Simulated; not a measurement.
Values are calculated unless marked as measured or tabulated.
Excited configurations of Fr79+: one electron is placed in a higher orbital outside [He] 2s2 2p3. The ground configuration is [He] 2s2 2p4. Code: a radial shooting solver on a logarithmic mesh with Libxc functionals. Model: Dirac Kohn-Sham, PBEsol, spin-unpolarised, spherical densities, point nucleus; open shells fill j = l - 1/2 first. Excitation = E - E(ground); binding = E(ion) - E, where the ion is the core of charge +80; n* = 80/sqrt(2 binding) in atomic units. These energies are relativistic, and a one-electron ion of charge +80 with no core already has n* below n in this formula (Dirac formula, point nucleus: 4p1/2 3.845, 5s1/2 4.838, 5d3/2 4.939, 5f5/2 4.968, 7s1/2 6.831, 7p1/2 6.831). The quantum defect is therefore taken as that value minus n*, so that it holds no relativistic shift of the bare ion.

| outer orbital | excitation (eV) | binding (eV) | n* | quantum defect | eigenvalue (eV) | <r> (bohr) |
|---|---|---|---|---|---|---|
| 4p1/2 | 17120.2 | 6066.0 | 3.789 | 0.056 | -6027.5 | 0.2553 |
| 5s1/2 | 19345.4 | 3840.8 | 4.761 | 0.077 | -3818.9 | 0.4236 |
| 5d3/2 | 19589.9 | 3596.4 | 4.921 | 0.018 | -3573.5 | 0.4150 |
| 5f5/2 | 19653.5 | 3532.7 | 4.965 | 0.004 | -3507.3 | 0.3857 |
| 7s1/2 | 21276 | 1910.3 | 6.751 | 0.079 | -1899.8 | 0.8532 |
| 7p1/2 | 21287 | 1899.4 | 6.771 | 0.060 | -1888.7 | 0.8456 |

The Delta-SCF ionisation energy is 23186 eV (NIST Atomic Spectra Database: 23170 eV, theoretical). Self-interaction in the functional shifts the binding energies and quantum defects, so they are the method's values and not measured ones. Spin polarisation and multiplet splitting are left out, so open shells lie too high by an amount that depends on their filling.

Beside tabulated values, note that spin-unpolarised runs miss the spin-polarisation part of the exchange energy of open shells.

Time and hardware: 8 timed runs behind this needed 0.04 to 0.06 s of wall time each (median 0.06 s), on one thread (processor not recorded).
